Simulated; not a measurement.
Reactions of C₄H₁₄N₃Sc (`C[N](C)[Sc]([NH2])[N](C)C`).

Program: an electronic-structure code. Geometries: PBE0-D4/def2-TZVP. ΔE: electronic, gas phase. CCSD(T)/CBS is the MP2 limit (def2-TZVPP, def2-QZVPP) plus CCSD(T) − MP2 in def2-TZVPP, frozen cores. This one scheme is used for every species. DFT in def2-TZVPP. Elements past krypton have def2 core potentials. For Sc, Sn, W outer-core shells are correlated without core-valence functions, which leaves a few kJ/mol of doubt a bond. Scalar relativity is left out up to krypton. One conformer a species, not always the lowest.

```csv
reaction,CCSD(T)/CBS(def2) (kJ/mol)
`C[N](C)[Sc]([NH2])[N](C)C` + HCl → `C[N](C)[Sc]([Cl])[N](C)C` + NH₃,?
`C[N](C)[Sc]([NH2])[N](C)C` + H–F → `C[N](C)[Sc]([F])[N](C)C` + NH₃,-130
`C[N](C)[Sc]([NH2])[N](C)C` + `[NH2][W](=[O])(=[O])[F]` → `C[N](C)[Sc]([NH2])[NH2]` + `C[N](C)[W](=[O])(=[O])[F]`,-22
`C[N](C)[Sc]([NH2])[N](C)C` + `CNC` → `C[N](C)[Sc]([N](C)C)[N](C)C` + NH₃,?
`C[N](C)[Sc]([NH2])[N](C)C` + `CN(C)B(N)N` → `C[N](C)[Sc]([N](C)C)[N](C)C` + `NB(N)N`,5
`C[N](C)[Sc]([NH2])[N](C)C` + NH₃ → `C[N](C)[Sc]([NH2])[NH2]` + `CNC`,3
`C[N](C)[Sc]([NH2])[N](C)C` + `C[N](C)[Sn][NH2]` → `C[N](C)[Sc]([NH2])[NH2]` + `C[N](C)[Sn][N](C)C`,5
```

Question: Fill in the missing values. (An estimate is asked.)

Answer: the program gave: `C[N](C)[Sc]([NH2])[N](C)C` + HCl → `C[N](C)[Sc]([Cl])[N](C)C` + NH₃: -136.6 kJ/mol; `C[N](C)[Sc]([NH2])[N](C)C` + `CNC` → `C[N](C)[Sc]([N](C)C)[N](C)C` + NH₃: -0.5 kJ/mol.

Largest T1 diagnostic: 0.022, for `[NH2][W](=[O])(=[O])[F]`.

Wall-clock times of runs on species here (2 to 28 atoms): PBE0-D4/def2-TZVPP single point (15 runs), 0.15 to 7.5 s each on 2 to 4 threads, plus one NVIDIA H100 GPU for 7 of the runs; PBE0-D4/def2-TZVP vibrational analysis (9 runs), 1.2 s to 5.5 min each on 2 to 4 threads, plus one NVIDIA H100 GPU for 2 of the runs. They ran on various AMD EPYC, Arm Neoverse and Intel Xeon processors (where recorded). Some hosts and some GPUs were shared with other jobs. The program was a development build.
